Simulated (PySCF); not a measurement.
# Pu²⁺: ionisation energy

Pu²⁺ [Rn] 5f6 [5f5/2^6, M_J = 0] → Pu³⁺ [Rn] 5f5 [5f5/2^5, M_J = 5/2], as a difference of total energies. All numbers are calculated (PySCF 2.14, the two-component X2C-1e Hamiltonian, in dyall-v2z (26s23p17d12f2g, 282 functions)). Correlated levels: [Kr] 4d10 4f14 frozen; the 180 highest virtual spinors dropped. "Screened" scales the spin-orbit matrix elements by Boettger's factors to mimic the two-electron term; Breit and QED terms are absent.

| method | ionisation energy (eV) |
| --- | --- |
| GHF (spin-free) | 19.555 |
| GMP2 (spin-free) | 21.607 |
| GHF (screened spin-orbit) | 18.999 |
| GMP2 (screened spin-orbit) | 21.083 |

Problem. How much does correlation contribute at GMP2 (screened spin-orbit)?

Solution. 21.083 − (18.999) = 2.084 eV, measured against GHF (screened spin-orbit).

The spin-free rows relax to the high-spin LS determinant and lack the spin-orbit shift.

The labels give the starting determinants; with spin-orbit coupling the two ends relaxed to ⟨J²⟩ = 4.35, ⟨L²⟩ = 11.34, ⟨S²⟩ = 11.31 and ⟨J²⟩ = 11.88, ⟨L²⟩ = 28.80, ⟨S²⟩ = 8.38.

The determinant of Pu²⁺ and of Pu³⁺ mixes levels of different J (the jj label is only the starting occupation), so the difference between spin-free and spin-orbit rows is not the physical spin-orbit shift.

For comparison: 21.1 ± 0.4 eV (semi-empirical (NIST evaluation); NIST Atomic Spectra Database, ionization energies).
